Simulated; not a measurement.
A made-up structure of C₂H₅NSi, closed shell:

```xyz
9
angstrom
C -0.2759 1.4271 -1.0389
Si -1.3659 0.3079 0.0893
C 0.5072 -1.7230 1.2140
N -0.1857 -0.7936 0.6601
H -0.6786 1.3791 -2.0544
H -0.3883 2.4613 -0.7022
H 0.7832 1.1772 -1.0666
H 0.6501 -2.6726 0.7651
H 0.9801 -1.5985 2.1545
```

It is relaxed with PBE-D4/def2-SVP and then PBE0-D4/def2-TZVP. Atoms count as bonded within 1.22 times the sum of their covalent radii (H–H: 0.88 Å). The end point is not checked to be a true minimum.

Question: Does its bonding change? (A judgement: the text doesn't fix the answer.)

Answer: Computed: No: no bond forms or breaks.

Where it ends: The first stage lowers the energy by 0.14 eV in 9 steps. It ends as C₂H₅NSi ([CH2][N][Si][CH3]):
```
atom    x (Å)    y (Å)    z (Å)
  C1  -0.2618   1.4191  -0.9442
 Si2  -1.2828   0.5349   0.4066
  C3   0.4504  -1.7086   1.0659
  N4  -0.2214  -0.7163   0.7156
  H5  -0.2332   0.7992  -1.8464
  H6  -0.7189   2.3760  -1.2044
  H7   0.7688   1.5931  -0.6243
  H8   0.3516  -2.6779   0.5651
  H9   1.1736  -1.6547   1.8870
```

Labels in which every atom is bracketed show which atoms are joined, not bond orders.

For scale, one of the runs: PBE0-D4/def2-TZVP relaxation, 160 basis functions, launched by `dft run in.yaml --threads 2 --pin off --events-out ev --progress --plain --max-ram 4352MiB`. The run took about 2.8 min on 2 CPU threads of an Intel Xeon Platinum 8488C (shared host).
